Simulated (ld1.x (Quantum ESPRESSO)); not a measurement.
Cr (Z = 24) ultrasoft: all-electron and pseudo phase curves

| Quantity | Value |
| --- | --- |
| Element | chromium (Cr) |
| Generator | ld1.x (Quantum ESPRESSO) 7.5 |
| Type | ultrasoft |
| Functional | PBE |
| Relativity | fully relativistic |
| Frozen core | [Ne] |
| Valence charge | 14 |
| Reference configuration | 3s2 3p6 3d3 4s0 4p0 (charge +3) |
| Partial waves | 3s (bound): rcut 1.25, rcutus 1.35 bohr; 4s (bound, empty): rcut 1.25, rcutus 1.35 bohr; 3p (bound): rcut 1.25, rcutus 1.35 bohr; 4p (bound, empty): rcut 1.25, rcutus 1.35 bohr; 3d (bound): rcut 0.85, rcutus 1.00 bohr; 3d channel at -1.6 Ry: rcut 0.85, rcutus 1.00 bohr |
| Local potential | all-electron potential smoothed inside 1.10 bohr (lloc = -1) |
| Core correction | a·sin(br)/r model core inside 0.65 bohr |
| Augmentation charge | built from norm-conserving waves at rcut, not smoothed further |

Open shells are filled in proportion to 2j + 1 (rel_dist='average').

The phase is arctan(r·u′/u) with u = r·R(r), unwrapped; energies in Ry, scanned from -10 to 5 Ry. A pole is an energy at which the radial function vanishes at the test radius. The pseudo phase is shifted by a multiple of π to meet the all-electron one at the reference energy, and phase errors are pseudo minus all-electron; the curves can meet again beyond the range given. Levels narrower than the energy grid can be missing from the lists of poles.

**Question.** For each channel, where are the poles, and over which energies does the pseudopotential scatter like the atom?

**Answer.**

```tsv
channel	radius (bohr)	reference energy (Ry)	poles, all-electron	poles, pseudo	unbroken range about the reference energy with phases within 0.05 rad	phase error 1 Ry above the reference energy (rad)
s	1.50	-2.13	-7.26	-7.85, -5.59	not even at the reference energy	+0.255
p1/2	1.50	-1.67	-4.97	-5.28, -3.02	not even at the reference energy	+0.165
p3/2	1.50	-1.66	-4.85	-5.21, -3.03	not even at the reference energy	+0.161
d3/2	1.50	-2.88	-1.32	-1.32	the whole range	+0.000
d5/2	1.50	-2.87	-1.30	-1.30	the whole range	+0.000
```

A Bessel basis up to 400 Ry misses an occupied level by 2.54 Ry, so cutoffs and ghosts were not judged.

Phases in the p3/2 channel:

```json
{"E (Ry)": "-10.00", "all-electron": "1.233", "pseudo": "4.354"}
{"E (Ry)": "-9.76", "all-electron": "1.219", "pseudo": "4.337"}
{"E (Ry)": "-9.52", "all-electron": "1.202", "pseudo": "4.318"}
{"E (Ry)": "-9.28", "all-electron": "1.183", "pseudo": "4.296"}
{"E (Ry)": "-9.04", "all-electron": "1.161", "pseudo": "4.270"}
{"E (Ry)": "-8.80", "all-electron": "1.133", "pseudo": "4.239"}
{"E (Ry)": "-8.56", "all-electron": "1.099", "pseudo": "4.199"}
{"E (Ry)": "-8.32", "all-electron": "1.056", "pseudo": "4.149"}
{"E (Ry)": "-8.08", "all-electron": "0.999", "pseudo": "4.083"}
{"E (Ry)": "-7.84", "all-electron": "0.921", "pseudo": "3.993"}
{"E (Ry)": "-7.60", "all-electron": "0.807", "pseudo": "3.864"}
{"E (Ry)": "-7.36", "all-electron": "0.633", "pseudo": "3.670"}
{"E (Ry)": "-7.12", "all-electron": "0.353", "pseudo": "3.376"}
{"E (Ry)": "-6.88", "all-electron": "-0.068", "pseudo": "2.973"}
{"E (Ry)": "-6.64", "all-electron": "-0.544", "pseudo": "2.549"}
{"E (Ry)": "-6.40", "all-electron": "-0.911", "pseudo": "2.220"}
{"E (Ry)": "-6.16", "all-electron": "-1.145", "pseudo": "1.997"}
{"E (Ry)": "-5.92", "all-electron": "-1.292", "pseudo": "1.846"}
{"E (Ry)": "-5.68", "all-electron": "-1.391", "pseudo": "1.736"}
{"E (Ry)": "-5.44", "all-electron": "-1.461", "pseudo": "1.648"}
{"E (Ry)": "-5.20", "all-electron": "-1.514", "pseudo": "1.568"}
{"E (Ry)": "-4.96", "all-electron": "-1.555", "pseudo": "1.480"}
{"E (Ry)": "-4.72", "all-electron": "-1.588", "pseudo": "1.345"}
{"E (Ry)": "-4.48", "all-electron": "-1.616", "pseudo": "0.958"}
{"E (Ry)": "-4.24", "all-electron": "-1.640", "pseudo": "-0.703"}
{"E (Ry)": "-4.00", "all-electron": "-1.661", "pseudo": "-1.277"}
{"E (Ry)": "-3.76", "all-electron": "-1.681", "pseudo": "-1.423"}
{"E (Ry)": "-3.52", "all-electron": "-1.698", "pseudo": "-1.494"}
{"E (Ry)": "-3.28", "all-electron": "-1.714", "pseudo": "-1.538"}
{"E (Ry)": "-3.04", "all-electron": "-1.730", "pseudo": "-1.570"}
{"E (Ry)": "-2.80", "all-electron": "-1.744", "pseudo": "-1.595"}
{"E (Ry)": "-2.56", "all-electron": "-1.759", "pseudo": "-1.615"}
{"E (Ry)": "-2.32", "all-electron": "-1.773", "pseudo": "-1.633"}
{"E (Ry)": "-2.08", "all-electron": "-1.787", "pseudo": "-1.649"}
{"E (Ry)": "-1.84", "all-electron": "-1.802", "pseudo": "-1.663"}
{"E (Ry)": "-1.60", "all-electron": "-1.816", "pseudo": "-1.675"}
{"E (Ry)": "-1.36", "all-electron": "-1.831", "pseudo": "-1.687"}
{"E (Ry)": "-1.12", "all-electron": "-1.847", "pseudo": "-1.699"}
{"E (Ry)": "-0.88", "all-electron": "-1.864", "pseudo": "-1.710"}
{"E (Ry)": "-0.64", "all-electron": "-1.881", "pseudo": "-1.720"}
{"E (Ry)": "-0.40", "all-electron": "-1.900", "pseudo": "-1.730"}
{"E (Ry)": "-0.16", "all-electron": "-1.920", "pseudo": "-1.740"}
{"E (Ry)": "0.08", "all-electron": "-1.942", "pseudo": "-1.750"}
{"E (Ry)": "0.32", "all-electron": "-1.965", "pseudo": "-1.760"}
{"E (Ry)": "0.56", "all-electron": "-1.992", "pseudo": "-1.769"}
{"E (Ry)": "0.80", "all-electron": "-2.021", "pseudo": "-1.779"}
{"E (Ry)": "1.04", "all-electron": "-2.054", "pseudo": "-1.789"}
{"E (Ry)": "1.28", "all-electron": "-2.091", "pseudo": "-1.799"}
{"E (Ry)": "1.52", "all-electron": "-2.133", "pseudo": "-1.809"}
{"E (Ry)": "1.76", "all-electron": "-2.183", "pseudo": "-1.820"}
{"E (Ry)": "2.00", "all-electron": "-2.240", "pseudo": "-1.831"}
{"E (Ry)": "2.24", "all-electron": "-2.307", "pseudo": "-1.842"}
{"E (Ry)": "2.48", "all-electron": "-2.387", "pseudo": "-1.854"}
{"E (Ry)": "2.72", "all-electron": "-2.482", "pseudo": "-1.866"}
{"E (Ry)": "2.96", "all-electron": "-2.594", "pseudo": "-1.879"}
{"E (Ry)": "3.20", "all-electron": "-2.726", "pseudo": "-1.893"}
{"E (Ry)": "3.44", "all-electron": "-2.878", "pseudo": "-1.907"}
{"E (Ry)": "3.68", "all-electron": "-3.047", "pseudo": "-1.922"}
{"E (Ry)": "3.92", "all-electron": "-3.226", "pseudo": "-1.938"}
{"E (Ry)": "4.16", "all-electron": "-3.403", "pseudo": "-1.956"}
{"E (Ry)": "4.40", "all-electron": "-3.568", "pseudo": "-1.974"}
{"E (Ry)": "4.64", "all-electron": "-3.716", "pseudo": "-1.994"}
{"E (Ry)": "4.88", "all-electron": "-3.844", "pseudo": "-2.016"}
```

Time and hardware: the run behind this took 2.2 s of wall time on one thread (processor not recorded).
